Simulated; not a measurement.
A set of 12 reactions (redistribution), with CCSD(T)/CBS values in kJ/mol:

```csv
reaction,ΔE
`[SiH3]OB(S)Cl` + `CC(C)[O][Ge][Cl]` → `CC(C)OB(S)Cl` + `[SiH3][O][Ge][Cl]`,-22.4
`[OH][Ta]([OH])([OH])([OH])[F]` + `CNBO` → `[OH][Ta]([OH])([OH])([OH])[OH]` + `CNBF`,32.4
`C[O][Al]([NH2])[Cl]` + `[F][GeH2][F]` → `[NH2][AlH][Cl]` + `C[O][GeH]([F])[F]`,77.6
`[CH3][AlH][SiH2]CF` + `C[SiH](N)S` → `N[SiH2]CF` + `[CH3][AlH][SiH](C)S`,37.8
`CN[SiH2]C=O` + `BSCN` → `CN[SiH2]CN` + `BSC=O`,-42.1
`N[SiH](F)P` + `NC[SiH2]N` → `N[SiH2]P` + `NC[SiH](N)F`,-2.3
`N[SiH2]N[SiH](N)F` + `N[SiH](Cl)[Si](N)(Cl)Cl` → `N[SiH2][Si](N)(Cl)Cl` + `N[Si@H](F)N[Si@@H](N)Cl`,3.2
`F[SiH](Cl)I` + `[Cl][Al]([Cl])[GeH3]` → `F[SiH](Cl)[GeH3]` + `[Cl][Al]([Cl])[I]`,-39.0
`[NH2][Al]([F])[Cl]` + `FBBr` → `[NH2][Al]([F])[F]` + `ClBBr`,30.5
`[CH3][AlH][C]1(O)BC1` + `F[SiH2]C[SiH2]F` → `[CH3][AlH][CH2][SiH2]F` + `OC1([SiH2]F)BC1`,-0.7
`[Cl][Ga]([Cl])[SeH]` + `N[SiH2]P` → `P[SiH2][SeH]` + `[NH2][Ga]([Cl])[Cl]`,36.5
`O[SiH](O)/C=C/[SiH3]` + `FC[BH][AlH2]` → `O[SiH](O)/C=C\[SiH2]F` + `C[BH][AlH2]`,-215.6
```

Program: an electronic-structure code. Geometries: PBE0-D4/def2-TZVP. ΔE: electronic, gas phase. CCSD(T)/CBS adds triple-zeta CCSD(T) − MP2 to the extrapolated MP2 energy (def2 sets, frozen cores). This one scheme is used for every species. Double bonds are as drawn, so ΔE can hold a change between cis and trans. DFT in def2-TZVPP. B3LYP here is the variant with VWN-RPA as its local correlation; programs differ in this. Elements past krypton have def2 core potentials. For Br, Ga, Ge, I, Se, Ta outer-core shells are correlated without core-valence functions, which leaves a few kJ/mol of doubt a bond. Scalar relativity is left out up to krypton. Each species was taken in one conformer, which may not be the lowest. Close contacts that the SMILES don't draw, and that count in the energies: F···Al 2.06 Å in `[CH3][AlH][SiH2]CF`; Al···F 2.14 Å in `FC[BH][AlH2]`.

Give the mean, mean absolute and largest difference (level minus CCSD(T)/CBS, kJ/mol) for: PBE-D4, r2SCAN-D4, PBE0-D4, B3LYP-D4, ωB97X-V, B2PLYP, r2SCAN, B3LYP, SCS-MP2/def2-TZVPP, CCSD/def2-TZVPP, CCSD(T)/def2-TZVPP, HF/def2-QZVPP, MP2/def2-QZVPP, SCS-MP2/def2-QZVPP. (Best estimate.)

The program gave:
```csv
level,mean,mean absolute,largest
PBE-D4,3.1,5.0,16.5
r2SCAN-D4,2.5,4.1,-9.8
PBE0-D4,1.8,3.4,7.4
B3LYP-D4,2.0,4.0,8.8
ωB97X-V,1.5,2.9,9.9
B2PLYP,0.7,2.5,6.4
r2SCAN,2.5,4.1,9.6
B3LYP,1.7,4.4,9.6
SCS-MP2/def2-TZVPP,-1.2,1.8,-4.3
CCSD/def2-TZVPP,-0.5,2.3,-5.5
CCSD(T)/def2-TZVPP,0.1,1.2,3.0
HF/def2-QZVPP,-1.5,9.3,-22.1
MP2/def2-QZVPP,-1.4,2.0,-9.8
SCS-MP2/def2-QZVPP,-1.3,1.9,-5.0
```

The largest T1 diagnostic in the set is 0.018, for `[OH][Ta]([OH])([OH])([OH])[OH]` (customary mark 0.02).

CCSD(T)/CBS is a level of theory with its own doubt, and the functionals carry their triple-zeta basis error, so these figures describe this set and don't rank the functionals.

Wall times of runs on species here (4 to 15 atoms): PBE-D4/def2-TZVPP single point (47 runs), 0.9 to 63 s each on 2 to 4 threads, plus one NVIDIA H100 GPU for 9 of the runs; B3LYP-D4/def2-TZVPP single point (47 runs), 1.3 to 23 s each on 2 to 4 threads, plus one NVIDIA H100 GPU for 9 of the runs; wB97X-V/def2-TZVPP single point (47 runs), 2.3 to 22 s each on 2 to 4 threads, plus one NVIDIA H100 GPU for 9 of the runs; CCSD(T)/def2-QZVPP single point (2 runs), 10 to 12 s each on one NVIDIA H100 GPU, with 2 threads; PBE0-D4/def2-TZVP relaxation (47 runs), 6 s to 4.6 min each on 2 to 4 threads, plus one NVIDIA H100 GPU for 9 of the runs; PBE0-D4/def2-TZVP vibrational analysis (31 runs), 21 s to 3.6 min each on 2 to 4 threads, plus one NVIDIA H100 GPU for one of the runs. They ran on various AMD EPYC, Arm Neoverse and Intel Xeon processors (where recorded). Some hosts and some GPUs were shared, so the times are rough. The program was a development build.
